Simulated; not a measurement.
Reactions of `O[SiH](S)Cl`.

Gas-phase electronic energies from the program, PBE0-D4/def2-TZVP geometries. CCSD(T)/CBS adds triple-zeta CCSD(T) − MP2 to the extrapolated MP2 energy (def2 sets, frozen cores). This one scheme is used for every species, atoms too. Functionals use def2-TZVPP. Open shells (•) are unrestricted, without spin–orbit coupling. Spin–orbit coupling would lower the free atoms: a little for Cl, O, S, Si. For Mg outer-core shells are correlated without core-valence functions, so the limit isn't a true one: a few kJ/mol of doubt a bond, and 10 to 20 or more in all where bonds break to atoms. Scalar relativity is left out up to krypton. Each species was taken in one conformer, which may not be the lowest.

| reaction | CCSD(T)/CBS(def2) (kcal/mol) |
| --- | --- |
| `O[SiH](S)Cl` + PH₃ → `O[SiH](P)S` + HCl | 19.8 |
| `O[SiH](S)Cl` + `N[CH2][Zn][F]` → `N[SiH](O)S` + `[F][Zn][CH2]Cl` | 3.6 |
| `O[SiH](S)Cl` + `C#C[SiH](C)OC` → `CO[SiH](O)S` + `C#C[SiH](C)Cl` | -1.3 |
| `O[SiH](S)Cl` + `C[S][Mg][O][SiH3]` → `[SiH3]O[SiH](S)Cl` + `C[S][Mg][OH]` | ? |
| `O[SiH](S)Cl` + HCl → `S[SiH](Cl)Cl` + H₂O | 1.9 |
| `O[SiH](S)Cl` + `BO` → `BO[SiH](S)Cl` + H₂O | 2.2 |
| `O[SiH](S)Cl` + `C[SiH](O)O` → `C[Si@@H](O)O[Si@H](O)Cl` + H₂S | ? |
| `O[SiH](S)Cl` → `[SH]`• + `O[SiH]Cl`• | 96.2 |
| `O[SiH](S)Cl` + `CC(=O)C=O` → `O=C[SiH](O)S` + `CC(=O)Cl` | ? |
| `O[SiH](S)Cl` → Cl• + 3 H• + O• + S• + Si• | 568.9 |

(1) Fill in the missing values. (Best estimate.)

Largest T1 diagnostic: 0.015, for `[F][Zn][CH2]Cl`.

Results:

(1) The program gave: `O[SiH](S)Cl` + `C[S][Mg][O][SiH3]` → `[SiH3]O[SiH](S)Cl` + `C[S][Mg][OH]`: +5.0 kcal/mol; `O[SiH](S)Cl` + `C[SiH](O)O` → `C[Si@@H](O)O[Si@H](O)Cl` + H₂S: -18.2 kcal/mol; `O[SiH](S)Cl` + `CC(=O)C=O` → `O=C[SiH](O)S` + `CC(=O)Cl`: +29.8 kcal/mol.

Wall times of runs on species here (2 to 14 atoms): PBE0-D4/def2-TZVPP single point (25 runs), 0.2 to 9.5 s each on 2 to 4 threads, plus one NVIDIA H100 GPU for 2 of the runs; PBE0-D4/def2-TZVP vibrational analysis (19 runs), 0.8 s to 2.9 min each on 2 to 4 threads, plus one NVIDIA H100 GPU for 2 of the runs. They ran on various AMD EPYC, Arm Neoverse and Intel Xeon processors (where recorded). Some hosts and some GPUs were shared with other jobs. The program was a development build.
